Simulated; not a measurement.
Species: Co25+. Configuration: [He] (the NIST ground configuration). Method: scalar-relativistic Kohn-Sham, XLYP, spin-polarised, spherical densities, finite nucleus; Fermi nuclear charge, rms radius 3.7875 fm; computed with a radial shooting solver on a logarithmic mesh with Libxc functionals.

Radial electron density D(r) = 4 pi r^2 rho(r):

r (bohr),D(r) (e/bohr)
0.00186,0.5460
0.001999,0.6241
0.002165,0.7236
0.002327,0.8260
0.002521,0.9563
0.002709,1.090
0.002935,1.260
0.003154,1.434
0.003417,1.654
0.003672,1.878
0.003977,2.161
0.004274,2.449
0.00463,2.811
0.004976,3.177
0.005348,3.586
0.005793,4.095
0.006225,4.607
0.006744,5.241
0.007247,5.874
0.007851,6.651
0.008437,7.421
0.00914,8.358
0.009822,9.277
0.01064,10.38
0.01143,11.46
0.01239,12.73
0.01331,13.95
0.01431,15.23
0.0155,16.71
0.01665,18.08
0.01804,19.63
0.01939,21.02
0.021,22.55
0.02257,23.87
0.02445,25.24
0.02628,26.36
0.02846,27.42
0.03059,28.17
0.03287,28.71
0.03561,29.00
0.03827,28.97
0.04146,28.58
0.04455,27.90
0.04826,26.77
0.05186,25.44
0.05618,23.64
0.06038,21.78
0.06541,19.49
0.07029,17.32
0.07614,14.84
0.08183,12.64
0.08794,10.53
0.09526,8.353
0.1024,6.601
0.1109,4.917
0.1192,3.655
0.1291,2.531
0.1387,1.752
0.1503,1.114
0.1615,0.7101
0.175,0.4089
0.188,0.2367
0.2037,0.1215
0.2189,0.06295

D(r) has 1 maximum, at r = 0.0368 bohr.

The run behind this took 0.05 s of wall time on one thread (processor not recorded).
